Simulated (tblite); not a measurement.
Compound: C₆H₇N₂ (doublet state).
Cartesian coordinates in Å at the GFN2-xTB level; atoms count from 1:
```xyz
15
C6H7N2 angstrom
C     -1.3834    1.9875   -0.0846
C     -0.9943    0.7565    0.0277
C     -0.5835   -0.4749    0.1008
C     -1.3246   -1.6059    0.7431
C      0.7461   -0.8291   -0.5070
N      1.1365   -1.9810   -0.6909
N      1.4331    0.3083   -0.9472
C      2.5311    0.6922   -0.4934
H     -1.9525    2.3272   -0.9355
H     -1.1720    2.7220    0.6765
H     -2.3230   -1.2896    1.0338
H     -0.7853   -1.9513    1.6245
H     -1.3865   -2.4395    0.0458
H      3.0624    0.2299    0.3401
H      2.9915    1.5555   -0.9555
```

Method: GFN2-xTB as coded in tblite; computed harmonic values from a numerical Hessian at the method's own geometry, unscaled. Against measured fundamentals such values can be off by several per cent, at times by over 20. One conformer, not necessarily the lowest. Open shells enter through the occupations alone, without spin polarisation, and single modes of such species can be off by tens of per cent.

Harmonic wavenumbers (cm⁻¹): 32.1, 73.6, 102.4, 121.8, 203.1, 218.9, 264.0, 327.9, 380.9, 409.9, 510.9, 528.3, 627.0, 688.5, 737.0, 850.0, 936.1, 947.5, 970.9, 987.8, 1037.2, 1115.9, 1126.7, 1297.1, 1390.3, 1404.3, 1431.4, 1453.3, 1477.2, 1704.5, 1747.7, 2046.8, 2929.3, 3009.2, 3029.9, 3046.4, 3049.0, 3070.9, 3078.2.

A = 2594, B = 2006, C = 1204 MHz; mass 107.061 u (most abundant isotopes); point group C1, symmetry number 1; spin multiplicity 2.

What is the zero-point energy?

Half the sum of the wavenumbers: 24182 cm⁻¹ = 289.28 kJ/mol.

Entropy at 273.15 K, 1 bar (ideal gas, RRHO, classical rotation)?

Translation 165.32, rotation 117.44, vibration 109.02, spin (R ln 2) 5.76: S = 397.5 J/(mol K).

And Cp and H(273.15 K) − H(0)?

Cp = 136.79 J/(mol K), of which vibrations give 103.53 (their classical limit is 39 R = 324.3); H(273.15 K) − H(0) = 24.25 kJ/mol without the zero-point energy, 15.16 from vibrations.

What must be added to the electronic energy to get the Gibbs energy at 273.15 K and 1 bar?

ZPE + [H(273.15 K) − H(0)] − T·S = 289.28 + 24.25 − 108.59 = 204.94 kJ/mol.

Which modes carry the vibrational entropy at 273.15 K?

32.1 cm⁻¹: 23.10; 73.6 cm⁻¹: 16.24; 102.4 cm⁻¹: 13.55; 121.8 cm⁻¹: 12.15; 203.1 cm⁻¹: 8.14; 218.9 cm⁻¹: 7.58 J/(mol K); the other 33 give 28.27 together.

Blend soft modes into free rotors: weight 1/[1 + (100 cm⁻¹/ν̃)⁴] for the oscillator and the rest for a rotor with moment μB/(μ + B), μ = h/(8π²ν), B = 10⁻⁴⁴ kg m². What vibrational entropy results?

98.39 J/(mol K) in place of 109.02, which changes −T·S at 273.15 K by +2.90 kJ/mol.

Hindered rotation and anharmonicity are outside this model. Other conformers, if any are populated, would add a mixing term that is left out. The structure is chiral; the term R ln 2 for an equal mix with its mirror image is left out.

Cost: the GFN2-xTB harmonic vibrations run behind this (15 atoms in its input) took 0.25 s on one thread of AMD EPYC 9B45. The host was shared with other jobs.
